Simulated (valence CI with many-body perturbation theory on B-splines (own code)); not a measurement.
The numbers below are computed, except where a source is named.
# Hyperfine factors and g values of Cf34+

Level of theory: relativistic CI+MBPT: four valence electrons over a frozen Dirac-Fock core [Kr] 4d10 4f14, a basis of 11 s, 11 p, 10 d, 8 f, 5 g, 2 h functions for each j, with the one-electron correlation potential Σ1 (screened to all orders), the two-electron term Σ2, the three-electron term Σ3, Breit, model QED; selected single and double excitations, second order for the rest, scaled by the run's own slope (own B-spline code, finite nucleus).

The last digits are not significant, and no measured levels were compared; by estimate large intervals hold to a few tenths of a per cent, small ones and those within an open d or f shell to about a per cent. The list stops below the first excitations out of the core.

A/g_I is the dipole constant over the nuclear g factor μ/I (μ in nuclear magnetons, uniformly magnetised nucleus), B/Q the quadrupole constant per barn. Both hold the static response of the core; the bare values leave it out. Large factors of s and p1/2 electrons are usually good to 5 to 10 %; those of open d and f shells near neutrality can be off by tens of per cent, and small factors of p3/2, d and f electrons come from cancelling terms and can be off by a factor of two or in sign, in half-filled shells by more. B is blank for J = 1/2, where it vanishes, and for nearly pure S terms. Energies count from the lowest level. Levels with J = 0 are left out.

Levels are named by their leading jj configuration (3d3/2^4 stands for four electrons in 3d with j = 3/2), which in mixed levels can hold well under half, so a name can repeat and another be missing.

```csv
Level,E (eV),g,A/g_I (MHz),A/g_I bare,B/Q (MHz/b),B/Q bare
(5s^2 5p1/2 5p3/2) J=1,104.58,1.498,-130000,-128000,48500,46100
(5s^2 5p1/2 5p3/2) J=2,107.48,1.173,214000,205000,88100,83800
(5s 5p1/2^2 5p3/2) J=2,183.87,1.539,543000,520000,90200,85700
(5s 5p1/2^2 5p3/2) J=1,193.49,1.106,-452000,-437000,59700,56900
(5s^2 5p3/2^2) J=2,214.39,1.322,42400,39100,8680,8300
```

The calculation behind this took 75 s (wall time) on one thread of Arm Neoverse V2. The host was shared with other jobs, which can slow a run.
